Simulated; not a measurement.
Reactions of `C[BH][Ga]([CH3])[F]`.

Isolated molecules relaxed with PBE0-D4/def2-TZVP; ΔE leaves out vibrations. CBS: MP2 limit from def2 TZ/QZ plus the TZ coupled-cluster correction, frozen cores. This one scheme is used for every species, atoms too. Functionals use def2-TZVPP. Open shells (•) are unrestricted, without spin–orbit coupling. Spin–orbit coupling would lower the free atoms: a little for B, C, F; clearly for Ga. def2 core potentials past Kr. Bonds to Ga, I, Se, Sn are less sure, by a few kJ/mol each and by 10 to 20 or more in all where they break to atoms, as the def2 sets lack core-valence functions. Scalar relativity is left out up to krypton. Each species was taken in one conformer, which may not be the lowest. Close contacts that the SMILES don't draw, and that count in the energies: Se···B 2.35 Å in `CBC[SeH]`.

```json
{"reaction": "`C[BH][Ga]([CH3])[F]` + H–F → `[CH3][Ga]([F])[F]` + `BC`", "r2SCAN-D4 (kJ/mol)": "-109"}
{"reaction": "`C[BH][Ga]([CH3])[F]` + CH₃OH → `C[O][Ga]([CH3])[F]` + `BC`", "r2SCAN-D4 (kJ/mol)": "-69"}
{"reaction": "`C[BH][Ga]([CH3])[F]` + `NBN` → `CBNBN` + `[CH3][GaH][F]`", "r2SCAN-D4 (kJ/mol)": "-140"}
{"reaction": "`C[BH][Ga]([CH3])[F]` + HI → `[CH3][Ga]([F])[I]` + `BC`", "r2SCAN-D4 (kJ/mol)": "-149"}
{"reaction": "`C[BH][Ga]([CH3])[F]` + `N[SiH3]` → `CBN[SiH3]` + `[CH3][GaH][F]`", "r2SCAN-D4 (kJ/mol)": "-151"}
{"reaction": "`C[BH][Ga]([CH3])[F]` + NH₃ → `CBN` + `[CH3][GaH][F]`", "r2SCAN-D4 (kJ/mol)": "-157"}
{"reaction": "`C[BH][Ga]([CH3])[F]` + `C[SeH]` → `CBC[SeH]` + `[CH3][GaH][F]`", "r2SCAN-D4 (kJ/mol)": "-50"}
{"reaction": "`C[BH][Ga]([CH3])[F]` + `[GaH2][SnH3]` → `C[BH][SnH2][GaH2]` + `[CH3][GaH][F]`", "r2SCAN-D4 (kJ/mol)": "-12"}
{"reaction": "`C[BH][Ga]([CH3])[F]` → B• + 2 C• + F• + Ga• + 7 H•", "r2SCAN-D4 (kJ/mol)": "4324"}
{"reaction": "`C[BH][Ga]([CH3])[F]` + H₂ → `C[BH][GaH][CH3]` + H–F", "r2SCAN-D4 (kJ/mol)": "101"}
```

**Question.** Give the CCSD(T)/CBS values in the same order. (An estimate is asked.)

**Answer.** Computed: -99, -68, -138, -148, -147, -150, -45, -14, 4298, 91 kJ/mol.

Largest T1 diagnostic: 0.014, for B•.

Wall-clock times of runs on species here (2 to 13 atoms): PBE0-D4/def2-TZVPP single point (21 runs), 0.05 to 12 s each on 2 to 4 threads, plus one NVIDIA H100 GPU for one of the runs; PBE0-D4/def2-TZVP vibrational analysis (19 runs), 0.15 s to 3.1 min each on 2 to 4 threads, plus one NVIDIA H100 GPU for 2 of the runs. They ran on various AMD EPYC and Arm Neoverse processors (where recorded). Some hosts and some GPUs were shared with other jobs. The program was a development build.
